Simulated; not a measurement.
Neutral livermorium, 116 electrons, occupied as [Rn] 5f14 6d10 7s2 7p4 (a chosen configuration; the ground configuration is not known). Method: scalar-relativistic Kohn-Sham, exchange-only LDA, spin-unpolarised, spherical densities, point nucleus; computed with a radial shooting solver on a logarithmic mesh with Libxc functionals.

X-ray form factor f0, the Fourier transform of the density (f0(0) = 116):

sin(theta)/lambda (1/angstrom),f0 (electrons)
0.05,114.274
0.1,109.976
0.15,104.621
0.2,99.105
0.25,93.753
0.3,88.670
0.4,79.481
0.5,71.642
0.6,65.006
0.8,54.487
1,46.596
1.25,39.335
1.5,34.036
2,26.282

The calculation behind this took 0.3 s of wall time on one thread (processor not recorded).
